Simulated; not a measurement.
Values are calculated unless marked as measured or tabulated.
The francium ion Fr70+, 17 electrons, occupied as [Ne] 3s2 3p5 (the NIST ground configuration). Code: a radial shooting solver on a logarithmic mesh with Libxc functionals. Model: scalar-relativistic Kohn-Sham, LB94 model potential, spin-polarised, spherical densities, finite nucleus; open shells are filled with parallel spins first (spin-orbit coupling, left out, can overturn this in heavy ions); Fermi nuclear charge, rms radius 5.6951 fm.

Normalised radial functions P(r) = r R(r), r in bohr:

```
   r/bohr * 3s up, o 3p up (the largest magnitude, 2.91, reaches the edge; | marks zero, & curves that meet)
 0.001097                             o    *
 0.001362                             o     *
  0.00169                             o      *
 0.002097                             |o      *
 0.002603                             |o      *
 0.003205                             |o       *
 0.003977                             | o       *
 0.004936                             | o       *
 0.006127                             |  o       *
 0.007604                             |   o     *
 0.009362                             |     o  *
  0.01162                             |      &
  0.01442                             |  *     o
   0.0179                            *|           o
  0.02204                       *     |             o
  0.02735                  *          |               o
  0.03394              *              |               o
  0.04212             *               |              o
  0.05228               *             |         o
  0.06437                       *     | o
  0.07989                     o       |    *
  0.09915           o                 |                *
   0.1231    o                        |                         *
   0.1527   o                         |                          *
    0.188       o                     |                     *
   0.2334               o             |            *
   0.2896                       o     |     *
   0.3595                           o | *
   0.4461                             &
```

3s up: eigenvalue -9684.4 eV, 2 radial nodes at r = 0.0172, 0.0730 bohr, <r> = 0.151 bohr, 90 % of the charge inside 0.220 bohr. 3p up: eigenvalue -8864.1 eV, 1 radial node at r = 0.0678 bohr, <r> = 0.151 bohr, 90 % of the charge inside 0.224 bohr.

The calculation behind this took 0.21 s of wall time on one thread (processor not recorded).
